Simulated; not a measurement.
Harmonic frequencies (cm⁻¹) at PBE0-D4/def2-TZVP from the program: 258, 304, 524, 872, 924, 1007, 1089, 1154, 1173, 1258, 1351, 1518, 3119, 3176, 3218.

Which molecule is it?
A. `S[PH][GaH2]`
B. `O=CCBr`
C. `IC1CO1`
D. `[SeH][SiH]1BS1`

C.

Wall-clock times of runs on species here: PBE0-D4/def2-TZVP vibrational analysis (4 runs), 37 s to 2.3 min each. They ran on 2 threads of various AMD EPYC, Arm Neoverse and Intel Xeon processors. Shared hosts; development build.
